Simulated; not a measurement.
A set of 12 reactions (group exchange), with CCSD(T)/CBS values in kJ/mol:

```csv
reaction,ΔE
`CO[SiH]([SiH3])S` + CH₃NH₂ → `NC[SiH]([SiH3])S` + CH₃OH,106.0
`C[S][Mg][F]` + `CC(C)S` → `C[CH](C)[Mg][F]` + `CSS`,138.4
`SC[O][SnH3]` + `C=NCF` → `C=[N][SnH3]` + `FCOCS`,58.1
`[CH3][GaH][Cl]` + `BC=S` → `CBC=S` + `[Cl][GaH2]`,0.4
`[SiH3][GeH]1[CH2][NH]1` + `C=NC(=C)F` → `C=N/C(F)=C/[SiH3]` + `[CH2]1[NH][GeH2]1`,25.3
`CC1(C)BN1` + `C#CC=O` → `CC#CC=O` + `CC1BN1`,-17.0
`C[O][SnH2][CH]=N` + `CNNC` → `C[NH][SnH2][O]C` + `CNC=N`,-178.4
`C[SiH2][AsH2]` + `[F][GeH3]` → `C[SiH2][GeH2][F]` + `[AsH3]`,16.4
`C[N]([SiH3])[GeH3]` + `CB(O)[SiH3]` → `CB(O)[SiH2][SiH3]` + `C[NH][GeH3]`,47.3
`C[SiH](F)[SiH3]` + `[SiH3]Cl` → `F[SiH]([SiH3])[SiH2]Cl` + CH₄,4.3
`B[Si](Cl)(Cl)Cl` + `FC1=CC(F)C1` → `FB[Si](Cl)(Cl)Cl` + `FC1=CCC1`,-205.1
`CO[BH][ZnH]` + CH₃NH₂ → `COBCN` + `[ZnH2]`,-24.3
```

Calculated with an electronic-structure code (gas phase, PBE0-D4/def2-TZVP geometries, no zero-point term in ΔE). CBS: MP2 limit from def2 TZ/QZ plus the TZ coupled-cluster correction, frozen cores. This one scheme is used for every species. Functionals use def2-TZVPP. B3LYP here is the variant with VWN-RPA as its local correlation; programs differ in this. def2 core potentials past Kr. For As, Ga, Ge, Mg, Sn outer-core shells are correlated without core-valence functions, which leaves a few kJ/mol of doubt a bond. Scalar relativity is left out up to krypton. One conformer a species, not always the lowest. Close contacts that the SMILES don't draw, and that count in the energies: S···B 2.17 Å in `BC=S`.

(1) Give the mean, mean absolute and largest difference (level minus CCSD(T)/CBS, kJ/mol) for: PBE0-D4, B3LYP-D4, ωB97X-V, ωB97M-V, B2PLYP, r2SCAN, HF/def2-TZVPP, CCSD/def2-TZVPP, CCSD(T)/def2-TZVPP, HF/def2-QZVPP, MP2/def2-QZVPP, SCS-MP2/def2-QZVPP, MP2/CBS(def2), CCSD/CBS(def2). (An estimate is asked.)

The largest T1 diagnostic in the set is 0.021, for `BC=S` (customary mark 0.02).

CCSD(T)/CBS is a level of theory with its own doubt, and the functionals carry their triple-zeta basis error, so these figures describe this set and don't rank the functionals.

Results:

(1) The calculation gave: 
| level | mean | mean absolute | largest |
| --- | --- | --- | --- |
| PBE0-D4 | -4.1 | 5.6 | -15.7 |
| B3LYP-D4 | -2.6 | 3.9 | -9.5 |
| ωB97X-V | -1.3 | 3.5 | 7.8 |
| ωB97M-V | -1.2 | 3.3 | -5.9 |
| B2PLYP | -1.5 | 3.2 | -9.0 |
| r2SCAN | -2.6 | 3.9 | -11.6 |
| HF/def2-TZVPP | 0.3 | 12.3 | 20.3 |
| CCSD/def2-TZVPP | -0.2 | 3.3 | -7.3 |
| CCSD(T)/def2-TZVPP | -0.2 | 1.9 | -6.2 |
| HF/def2-QZVPP | 0.3 | 12.9 | 21.0 |
| MP2/def2-QZVPP | 0.2 | 4.6 | -12.6 |
| SCS-MP2/def2-QZVPP | 0.8 | 4.4 | 10.5 |
| MP2/CBS(def2) | 0.3 | 4.5 | -13.8 |
| CCSD/CBS(def2) | 0.0 | 1.5 | 2.6 |

Wall times of runs on species here (3 to 14 atoms): PBE0-D4/def2-TZVPP single point (47 runs), 0.25 to 20 s each on 2 to 4 threads, plus one NVIDIA H100 GPU for 2 of the runs; wB97X-V/def2-TZVPP single point (47 runs), 0.75 to 31 s each on 2 to 4 threads, plus one NVIDIA H100 GPU for 2 of the runs; wB97M-V/def2-TZVPP single point (47 runs), 0.9 to 39 s each on 2 to 4 threads, plus one NVIDIA H100 GPU for 2 of the runs; MP2/def2-QZVPP single point (39 runs), 4.9 to 96 s each on 2 to 4 threads, plus one NVIDIA H100 GPU for 2 of the runs; CCSD(T)/def2-QZVPP single point (6 runs), 4.8 s to 3.9 min each on 2 to 4 threads; PBE0-D4/def2-TZVP vibrational analysis (38 runs), 1.7 s to 10 min each on 2 to 4 threads. They ran on various AMD EPYC, Arm Neoverse and Intel Xeon processors (where recorded). Some hosts and some GPUs were shared with other jobs. The program was a development build.
